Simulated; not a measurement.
Values are calculated unless marked as measured or tabulated.
Species: the fermium ion Fm2+. Configuration: [Rn] 5f10.5 7s1.5 (fractional occupations, a model configuration).

Code: a radial shooting solver on a logarithmic mesh with Libxc functionals. Model: scalar-relativistic Kohn-Sham, PBE, spin-unpolarised, spherical densities, point nucleus.

Energy parts (hartree):
| part | energy |
|---|---|
| total | -34732.5401 |
| kinetic | 42689.5633 |
| electron-nucleus | -89546.9180 |
| Hartree | 12674.7394 |
| exchange-correlation | -549.9249 |

Orbitals (lengths in bohr, moments of r in powers of bohr):
| orbital | occ. | eigenvalue (hartree) | <r> | <r^2> | <r^4> | <1/r> |
|---|---|---|---|---|---|---|
| 1s | 2 | -5255.871 | 0.01196 | 0.0002038 | 1.227e-07 | 145.0 |
| 2s | 2 | -1016.293 | 0.05020 | 0.003013 | 0.00001610 | 34.17 |
| 2p | 6 | -814.7177 | 0.04811 | 0.002845 | 0.00001625 | 26.91 |
| 3s | 2 | -263.8962 | 0.1299 | 0.01936 | 0.0005670 | 12.46 |
| 3p | 6 | -209.0761 | 0.1364 | 0.02161 | 0.0007310 | 10.45 |
| 3d | 10 | -168.0294 | 0.1247 | 0.01815 | 0.0005720 | 9.592 |
| 4s | 2 | -71.04952 | 0.2790 | 0.08781 | 0.01099 | 5.454 |
| 4p | 6 | -53.23553 | 0.3047 | 0.1054 | 0.01610 | 4.666 |
| 4d | 10 | -37.59599 | 0.3149 | 0.1139 | 0.01977 | 4.208 |
| 4f | 14 | -21.78072 | 0.3046 | 0.1077 | 0.02007 | 3.869 |
| 5s | 2 | -17.03097 | 0.5658 | 0.3578 | 0.1784 | 2.524 |
| 5p | 6 | -11.32346 | 0.6426 | 0.4634 | 0.3048 | 2.138 |
| 5d | 10 | -5.96103 | 0.7409 | 0.6230 | 0.5812 | 1.799 |
| 6s | 2 | -3.06891 | 1.231 | 1.691 | 4.090 | 1.081 |
| 6p | 6 | -1.71169 | 1.541 | 2.670 | 10.61 | 0.8388 |
| 5f | 10.5 | -1.07223 | 1.048 | 1.325 | 3.527 | 1.263 |
| 7s | 1.5 | -0.67908 | 3.033 | 10.25 | 150.9 | 0.4143 |

The highest occupied level is 7s at -18.479 eV. The density falls to 0.001 e/bohr^3 at r = 4.28 bohr. Summed over all electrons, <r^2> = 62.24 bohr^2, which gives a Langevin (diamagnetic) susceptibility term of -49.3 x 10^-6 cm^3/mol.

Time and hardware: the run behind this needed 0.15 s of wall time on one thread (processor not recorded).
